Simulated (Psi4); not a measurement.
CH₃AlF₂, charge +1, doublet, at a GFN2-xTB geometry (such geometries of metal compounds can be far from the true shape) (a state made from the parent by changing its charge; the spin is typed, not shown lowest). Base run: Psi4 with PBE0/def2-SV(P).

Geometry (Å):
```xyz
7

Al     0.1658     0.1333     0.0053
C     -1.4942    -1.1594    -0.0606
H     -1.1541    -1.9839    -0.7004
H     -2.2828    -0.5247    -0.4852
H     -1.6336    -1.4525     0.9881
F     -0.1555     1.6136    -0.5783
F      1.4755    -0.5931     0.6330
```
Charge +1, spin multiplicity 2.
Orbitals are unrestricted.
All else is at Psi4's defaults (density fitting).
Base energy -481.15359 Eh.

Each row names what was changed in the base input (with any setting that the change needs).

```
change                        ΔE vs base (eV)  <S^2>  SCF cycles
----------------------------  ---------------  -----  ----------
base                                     0.00  0.753           9
charge = 1; multiplicity = 4             8.45  3.761          12
charge = 2; multiplicity = 1            19.82  0.000          11
charge = 2; multiplicity = 3            20.21  2.010          11
charge = 0; multiplicity = 1           -10.47  0.000           8
charge = 3; multiplicity = 2            46.49  1.051          14
charge = 1; multiplicity = 6            17.29  8.756          46
```

Open shells are given as the SCF converged; they aren't shown to be the lowest states, and a large step between rows can be another state.

All states are at the same geometry, so the differences are vertical. Another spin state of an ion may lie lower. Anions depend strongly on diffuse functions, and one that lies above the neutral species isn't bound at this level. A row whose <S^2> is well above S(S+1) is a mixture of spin states.
